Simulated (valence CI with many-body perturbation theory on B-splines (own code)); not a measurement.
E1 transitions of Lv34+

Method: relativistic CI+MBPT: four valence electrons over a frozen Dirac-Fock core [Xe] 4f14 5d10, radial functions for each j: 7 s, 7 p, 7 d, 7 f, 4 g, 2 h, with the one-electron correlation potential Σ1 (screened to all orders), the two-electron term Σ2, the three-electron term Σ3, Breit, model QED; selected single and double excitations, second order for the rest, scaled by the run's own slope (own B-spline code, finite nucleus).

The last digits are not significant, and no measured levels were compared; by estimate large intervals hold to a few tenths of a per cent, small ones and those within an open d or f shell to about a per cent. The start configuration was taken from a lighter ion of the sequence.

Lines 51 to 100 of 563 in falling wavelength, among levels below 489720 cm⁻¹, chosen from the strongest by gf and those to the six lowest levels. Wavelengths and rates use the calculated energies. Electric multipoles are in the length gauge, E1 and E2 with the static RPA response of the core. Weak lines are less certain than strong ones. Lines between different terms over intervals too small for the method are left out, as are lines whose strength nearly cancels. Where a level lies close to another of its J and parity, the split of strength between their lines is uncertain. The highest levels of a list are the least certain.

Levels are named by their leading jj configuration (3d3/2^4 stands for four electrons in 3d with j = 3/2), which in mixed levels can hold well under half, so a name can repeat and another be missing. Letters in brackets count levels of one name in rising energy.

```
λ vac (nm)                       Upper                       Lower   A (s⁻¹)  S (a.u.) with core polarisation  S without
     107.4        (5f7/2^3 6s) J=5 [b]     (5f5/2 5f7/2^3) J=5 [e]  4.01e+04                         2.69e-04   4.05e-04
     106.4      (5f5/2 5f7/2^2 6s) J=9         (5f5/2 5f7/2^3) J=9  7.37e+03                         8.33e-05   1.20e-04
     105.5  (5f5/2 5f7/2^2 6s) J=7 [b]     (5f5/2 5f7/2^3) J=8 [a]  9.26e+03                         8.04e-05   1.18e-04
     105.4   (5f5/2^2 5f7/2^2) J=4 [f]            (5f5/2^3 6s) J=5  5.39e+04                         2.80e-04   4.21e-04
     104.4  (5f5/2 5f7/2^2 6s) J=7 [c]     (5f5/2 5f7/2^3) J=6 [a]  2.88e+04                         2.43e-04   3.55e-04
     103.1  (5f5/2 5f7/2^2 6s) J=6 [a]   (5f5/2^2 5f7/2^2) J=7 [c]  5.39e+04                         3.79e-04   5.58e-04
     102.9      (5f5/2 5f7/2 6s^2) J=6  (5f5/2 5f7/2^2 6s) J=7 [c]  4.26e+04                         2.97e-04   4.42e-04
     102.7  (5f5/2^2 5f7/2 6s) J=3 [e]   (5f5/2^2 5f7/2^2) J=4 [f]  5.52e+04                         2.06e-04   3.08e-04
     102.7  (5f5/2 5f7/2^2 6s) J=4 [a]   (5f5/2^2 5f7/2^2) J=5 [e]  1.89e+04                         9.08e-05   1.35e-04
     101.2  (5f5/2 5f7/2^2 6s) J=2 [b]   (5f5/2^2 5f7/2^2) J=2 [f]  7.89e+04                         2.02e-04   3.03e-04
     101.1         (5f5/2 5f7/2^3) J=0  (5f5/2^2 5f7/2 6s) J=1 [c]  1.43e+05                         7.31e-05   1.10e-04
     99.34      (5f5/2 5f7/2 6s^2) J=2  (5f5/2 5f7/2^2 6s) J=2 [b]  3.09e+04                         7.48e-05   1.10e-04
     99.12  (5f5/2^2 5f7/2 6s) J=7 [b]   (5f5/2^2 5f7/2^2) J=8 [a]  1.46e+04                         1.05e-04   1.56e-04
     97.99  (5f5/2 5f7/2^2 6s) J=5 [d]     (5f5/2 5f7/2^3) J=6 [a]  2.36e+04                         1.20e-04   1.77e-04
     97.54     (5f5/2 5f7/2^3) J=3 [e]  (5f5/2^2 5f7/2 6s) J=4 [b]  2.98e+04                         9.55e-05   1.44e-04
     97.47     (5f5/2 5f7/2^3) J=1 [c]  (5f5/2^2 5f7/2 6s) J=2 [c]  5.32e+04                         7.29e-05   1.10e-04
     97.09  (5f5/2^2 5f7/2 6s) J=3 [d]   (5f5/2^2 5f7/2^2) J=3 [a]  4.98e+04                         1.58e-04   2.40e-04
     96.78        (5f5/2^3 6s) J=2 [b]     (5f5/2^3 5f7/2) J=1 [a]  1.16e+04                         2.59e-05   3.70e-05
     96.18  (5f5/2^2 5f7/2 6s) J=2 [b]     (5f5/2^3 5f7/2) J=2 [c]  3.32e+04                         7.29e-05   1.10e-04
     96.15  (5f5/2^2 5f7/2 6s) J=5 [b]     (5f5/2^3 5f7/2) J=4 [c]  2.48e+04                         1.20e-04   1.77e-04
     95.64  (5f5/2^2 5f7/2 6s) J=4 [b]     (5f5/2^3 5f7/2) J=3 [c]  6.77e+04                         2.63e-04   3.88e-04
     95.54  (5f5/2 5f7/2^2 6s) J=3 [e]     (5f5/2 5f7/2^3) J=4 [c]  3.12e+04                         9.40e-05   1.40e-04
     95.52  (5f5/2 5f7/2^2 6s) J=6 [d]     (5f5/2 5f7/2^3) J=6 [a]  2.19e+04                         1.22e-04   1.78e-04
     94.40  (5f5/2^2 5f7/2 6s) J=3 [b]     (5f5/2^3 5f7/2) J=2 [c]  2.37e+04                         6.88e-05   1.03e-04
     94.30            (5f5/2^3 6s) J=1               (5f5/2^4) J=0  3.33e+03                         4.14e-06   5.33e-06
     93.74  (5f5/2 5f7/2^2 6s) J=4 [e]     (5f5/2 5f7/2^3) J=4 [b]  5.18e+04                         1.90e-04   2.85e-04
     93.38            (5f7/2^3 6s) J=8     (5f5/2 5f7/2^3) J=8 [b]  7.86e+04                         5.37e-04   7.96e-04
     93.11  (5f5/2 5f7/2^2 6s) J=8 [a]   (5f5/2^2 5f7/2^2) J=7 [c]  3.13e+04                         2.12e-04   3.16e-04
     93.01  (5f5/2 5f7/2^2 6s) J=2 [d]     (5f5/2 5f7/2^3) J=1 [a]  4.55e+04                         9.04e-05   1.32e-04
     92.83  (5f5/2 5f7/2^2 6s) J=2 [e]     (5f5/2 5f7/2^3) J=3 [d]  5.08e+04                         1.00e-04   1.45e-04
     92.43  (5f5/2 5f7/2^2 6s) J=4 [b]   (5f5/2^2 5f7/2^2) J=5 [e]  3.89e+04                         1.36e-04   2.04e-04
     92.10  (5f5/2 5f7/2^2 6s) J=3 [d]   (5f5/2^2 5f7/2^2) J=4 [h]  4.43e+04                         1.20e-04   1.79e-04
     92.06   (5f5/2^2 5f7/2^2) J=4 [f]            (5f5/2^3 6s) J=4  1.99e+04                         6.89e-05   1.04e-04
     91.82     (5f5/2 5f7/2^3) J=5 [d]  (5f5/2^2 5f7/2 6s) J=6 [a]  2.98e+04                         1.25e-04   1.88e-04
     91.58  (5f5/2 5f7/2^2 6s) J=3 [f]     (5f5/2 5f7/2^3) J=2 [c]  3.94e+04                         1.05e-04   1.55e-04
     91.57  (5f5/2^2 5f7/2 6s) J=4 [c]     (5f5/2^3 5f7/2) J=3 [c]  3.41e+04                         1.16e-04   1.73e-04
     91.46  (5f5/2 5f7/2^2 6s) J=5 [e]   (5f5/2^2 5f7/2^2) J=4 [h]  6.49e+04                         2.70e-04   4.02e-04
     90.13  (5f5/2^2 5f7/2 6s) J=2 [d]   (5f5/2^2 5f7/2^2) J=2 [a]  6.91e+04                         1.25e-04   1.86e-04
     90.07            (5f7/2^3 6s) J=6     (5f5/2 5f7/2^3) J=5 [d]  3.25e+04                         1.53e-04   2.24e-04
     90.03  (5f5/2 5f7/2^2 6s) J=8 [a]   (5f5/2^2 5f7/2^2) J=8 [c]  4.65e+04                         2.85e-04   4.23e-04
     90.01   (5f5/2^2 5f7/2^2) J=4 [g]            (5f5/2^3 6s) J=5  2.78e+04                         9.01e-05   1.35e-04
     89.89  (5f5/2^2 5f7/2 6s) J=6 [b]     (5f5/2^3 5f7/2) J=6 [b]  1.81e+04                         8.42e-05   1.23e-04
     89.61  (5f5/2 5f7/2^2 6s) J=6 [b]   (5f5/2^2 5f7/2^2) J=7 [c]  2.04e+04                         9.41e-05   1.44e-04
     87.77            (5f7/2^3 6s) J=4     (5f5/2 5f7/2^3) J=5 [d]  2.69e+04                         8.08e-05   1.20e-04
     87.57      (5f5/2 5f7/2 6s^2) J=3  (5f5/2^2 5f7/2 6s) J=4 [e]  3.06e+04                         7.10e-05   1.06e-04
     87.52     (5f5/2 5f7/2^3) J=6 [d]  (5f5/2^2 5f7/2 6s) J=7 [a]  3.65e+04                         1.57e-04   2.37e-04
     87.31  (5f5/2^2 5f7/2 6s) J=3 [c]     (5f5/2^3 5f7/2) J=3 [c]  3.65e+04                         8.40e-05   1.25e-04
     87.09  (5f5/2 5f7/2^2 6s) J=4 [f]     (5f5/2 5f7/2^3) J=4 [b]  5.23e+04                         1.54e-04   2.29e-04
     86.36            (5f5/2^3 6s) J=3     (5f5/2^3 5f7/2) J=4 [a]  6.09e+02                         1.36e-06   1.60e-06
     85.77            (5f7/2^3 6s) J=7     (5f5/2 5f7/2^3) J=7 [c]  1.43e+04                         6.69e-05   9.67e-05
```

Run time: the run behind this took 3.5 min on one thread of Intel Xeon at 2.3 GHz. The host was shared, so the time is rough.
